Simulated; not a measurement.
Coupled-cluster run, CH$_{6}$BClSi, SMILES `BC([SiH3])Cl`.

```yaml
crystal:
  periodic: [false, false, false]
  atoms:
    - {symbol: B, position_ang: [-0.722376, 1.265727, -0.456180]}
    - {symbol: C, position_ang: [-0.639884, -0.259160, -0.384031]}
    - {symbol: Si, position_ang: [0.905521, -0.647808, 0.677290]}
    - {symbol: Cl, position_ang: [-0.416322, -1.137334, -1.928240]}
    - {symbol: H, position_ang: [-0.361832, 1.870971, -1.418486]}
    - {symbol: H, position_ang: [-1.083798, 1.846211, 0.526912]}
    - {symbol: H, position_ang: [-1.466127, -0.726970, 0.159044]}
    - {symbol: H, position_ang: [1.054735, -2.121130, 0.716724]}
    - {symbol: H, position_ang: [0.711945, -0.115425, 2.050696]}
    - {symbol: H, position_ang: [2.101339, -0.026284, 0.059271]}
basis:
  gaussian: {orbitals: def2-TZVPP}
correlation: {method: ccsd_t}
output: {orbitals: {seedname: orbitals}}
```

```sh
$ dft run in.yaml --threads 2 --pin off --events-out ev --progress --plain --max-ram 4352MiB
```

Output of the program, abridged:

```
Functional definition: HF
1321 factors; integrals over basis functions are off by at most 1.0e-3 eV
mean field evaluation 1: about -22161.5049 eV, gradient 2.2e1 eV
mean field evaluation 2: about -22161.7212 eV, gradient 2.2e1 eV
mean field evaluation 4: about -22163.6691 eV, gradient 3.3e0 eV
mean field evaluation 8: about -22163.7030 eV, gradient 2.2e-1 eV
mean field -22163.70340955 eV, -814.5010772031 hartree, gradient 2.7e-6 eV, S^2 0.000000; 0 other end points of the search recorded, 0 dependent functions left out
12 core orbitals not correlated: weight in the atoms' cores, before any rotation towards them, 1.000 or more for the frozen orbitals, at most 0.000 for the correlated occupied ones
reference -22163.70340955 eV, -814.5010772031 hartree; 12, 12 occupied and 206, 206 virtual orbitals, 1321 factors
second order -16.11528103 eV of doubles, -0.00000000 eV of singles
cycle   1  -17.16129256 eV  change    -1.0e0 eV  update   9.0e-2
cycle   2  -17.65846698 eV  change   -5.0e-1 eV  update   2.7e-2
cycle   3  -17.72655535 eV  change   -6.8e-2 eV  update   1.2e-2
cycle   4  -17.71945715 eV  change    7.1e-3 eV  update   3.6e-3
cycle   5  -17.71858843 eV  change    8.7e-4 eV  update   1.6e-3
cycle   6  -17.71849007 eV  change    9.8e-5 eV  update   6.0e-4
cycle   7  -17.71842876 eV  change    6.1e-5 eV  update   2.5e-4
cycle   8  -17.71849073 eV  change   -6.2e-5 eV  update   9.9e-5
cycle   9  -17.71850210 eV  change   -1.1e-5 eV  update   3.5e-5
cycle  10  -17.71848388 eV  change    1.8e-5 eV  update   1.5e-5
perturbative correction -0.70538115 eV, -0.0259222790 hartree
Total energy: -22182.12727457 eV, -815.1781417546 hartree
```

Hardware: 2 threads of an Intel Xeon Platinum 8259CL on a shared host. Wall time 2.2 min, peak host memory 3.8 GiB.

Correlation energy per correlated electron: -0.768 eV. T1 diagnostic: 0.0115.
